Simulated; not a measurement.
The numbers below are computed, except where a source is named.
Neutral scandium, 21 electrons, occupied as [Ar] 3d1 4s2. Level of theory: Dirac Kohn-Sham, exchange-only PBE, spin-unpolarised, spherical densities, point nucleus; open shells are shared between the two j in proportion to 2j + 1 (a radial shooting solver on a logarithmic mesh with Libxc functionals).

Normalised radial functions P(r) = r R(r) (large component), r in bohr:

r           3s1/2   3d5/2
0.003682   0.0709  0.0000
0.005626   0.1033  0.0000
0.008666   0.1481  0.0000
0.01335    0.2042  0.0001
0.02056    0.2646  0.0003
0.03142    0.3070  0.0011
0.04839    0.2902  0.0036
0.07454    0.1528  0.0112
0.1139    -0.1289  0.0317
0.1755    -0.4613  0.0825
0.2703    -0.5276  0.1881
0.4163    -0.0324  0.3615
0.6361     0.7503  0.5621
0.9798     1.0675  0.6945
1.509      0.6509  0.6543
2.306      0.1836  0.4884
3.552      0.0189  0.2888
5.472      0.0005  0.1253
8.428      0.0000  0.0358
12.88      0.0000  0.0051
19.84      0.0000  0.0002

3s1/2: eigenvalue -54.016 eV, 2 radial nodes at r = 0.0960, 0.424 bohr, <r> = 1.08 bohr, 90 % of the charge inside 1.61 bohr. 3d5/2: eigenvalue -2.427 eV, 0 radial nodes, <r> = 1.92 bohr, 90 % of the charge inside 3.51 bohr.

The run behind this took 0.13 s of wall time on one thread (processor not recorded).
